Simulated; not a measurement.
Reactions of CH$_{8}$BFSi$_{2}$ (`FB([SiH3])C[SiH3]`).

Calculated with an electronic-structure code (gas phase, PBE0-D4/def2-TZVP geometries, no zero-point term in ΔE). CCSD(T)/CBS adds triple-zeta CCSD(T) − MP2 to the extrapolated MP2 energy (def2 sets, frozen cores). This one scheme is used for every species. DFT in def2-TZVPP. def2 core potentials past Kr. For In, Se outer-core shells are correlated without core-valence functions, which leaves a few kJ/mol of doubt a bond. Scalar relativity is left out up to krypton. Each species was taken in one conformer, which may not be the lowest.

```csv
reaction,ωB97M-V (kJ/mol),CCSD(T)/CBS(def2) (kJ/mol)
`FB([SiH3])C[SiH3]` + `F[SiH2]O[SiH2]Cl` → `FB(Cl)C[SiH3]` + `F[SiH2]O[SiH2][SiH3]`,-4,-4
`FB([SiH3])C[SiH3]` + `[OH][AlH][SiH3]` → `[SiH3]C[O][AlH][SiH3]` + `FB[SiH3]`,143,145
`FB([SiH3])C[SiH3]` + `B[Si](O)(F)Cl` → `B[Si](F)(Cl)O[SiH3]` + `CB(F)[SiH3]`,-90,-93
`FB([SiH3])C[SiH3]` + `NC=[Se]` → `NB([SiH3])C[SiH3]` + `FC=[Se]`,86,83
`FB([SiH3])C[SiH3]` + `[CH3][AlH2]` → `F[B]([AlH2])[SiH3]` + `CC[SiH3]`,126,119
`FB([SiH3])C[SiH3]` + `[SiH3]C=[Se]` → `[SiH3]C([SiH3])=[Se]` + `FBC[SiH3]`,-30,-31
`FB([SiH3])C[SiH3]` + `N[SiH](N)Cl` → `N[SiH](Cl)N[SiH3]` + `CB(F)[SiH3]`,-43,-43
`FB([SiH3])C[SiH3]` + `CC(C)F` → `FB(F)C[SiH3]` + `CC(C)[SiH3]`,-227,-228
`FB([SiH3])C[SiH3]` + `OC(O)(O)F` → `OC(O)(F)O[SiH3]` + `CB(F)[SiH3]`,-76,-76
`FB([SiH3])C[SiH3]` + `[OH][In]([SH])[Cl]` → `[SiH3][O][In]([SH])[Cl]` + `FBC[SiH3]`,-124,-126
```

Largest T1 diagnostic: 0.017, for `NC=[Se]`.

Wall-clock times of runs on species here (4 to 15 atoms): PBE0-D4/def2-TZVPP single point (28 runs), 1.2 to 7 s each on 2 to 4 threads; PBE0-D4/def2-TZVP vibrational analysis (18 runs), 20 s to 3.5 min each on 2 to 4 threads, plus one NVIDIA H100 GPU for one of the runs. They ran on various AMD EPYC, Arm Neoverse and Intel Xeon processors (where recorded). Some hosts and some GPUs were shared with other jobs. The program was a development build.
